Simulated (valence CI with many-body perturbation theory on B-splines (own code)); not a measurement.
# Rn23+: magnetic and hyperfine properties of the levels

Calculated by relativistic CI+MBPT: three valence electrons over a frozen Dirac-Fock core [Kr] 4d10 4f14, radial functions for each j: 11 s, 11 p, 10 d, 8 f, 5 g, 2 h, with the one-electron correlation potential Σ1 (screened to all orders), the two-electron term Σ2, the three-electron term Σ3, Breit, model QED; selected single and double excitations, second order for the rest, scaled by the run's own slope (own B-spline code, finite nucleus).

No measured spectrum was set against this ion. As an estimate, levels hold to about 250 cm⁻¹ or 0.2 % of their energy and the worst to 1 %, as in measured heavy ions of charge 2 to 7. The list stops below the first excitations out of the core.

A/g_I is the dipole constant over the nuclear g factor μ/I (μ in nuclear magnetons, uniformly magnetised nucleus), B/Q the quadrupole constant per barn. Both hold the static response of the core; the bare values leave it out. Large factors of s and p1/2 electrons are usually good to 5 to 10 %; those of open d and f shells near neutrality can be off by tens of per cent, and small factors of p3/2, d and f electrons come from cancelling terms and can be off by a factor of two or in sign, in half-filled shells by more. B is blank for J = 1/2, where it vanishes, and for nearly pure S terms. Energies count from the lowest level.

Levels are named by their leading jj configuration (3d3/2^4 stands for four electrons in 3d with j = 3/2), which in mixed levels can hold well under half, so a name can repeat and another be missing.

| Level | E (eV) | g | A/g_I (MHz) | A/g_I bare | B/Q (MHz/b) | B/Q bare |
| --- | --- | --- | --- | --- | --- | --- |
| (5s^2 5p1/2) J=1/2 | 0.000 | 0.663 | 249000 | 238000 |  |  |
| (5s^2 5p3/2) J=3/2 | 43.719 | 1.332 | 21000 | 19100 | 45300 | 42600 |
| (5s 5p1/2^2) J=1/2 | 54.213 | 2.218 | 758000 | 723000 |  |  |
| (5s 5p1/2 5p3/2) J=3/2 | 91.247 | 1.664 | 177000 | 168000 | 37200 | 34900 |
| (5s 5p1/2 5p3/2) J=5/2 | 95.643 | 1.368 | 217000 | 207000 | 27300 | 25600 |

The calculation behind this took 1.8 min (wall time) on one thread of Arm Neoverse V1. The host was shared with other jobs.
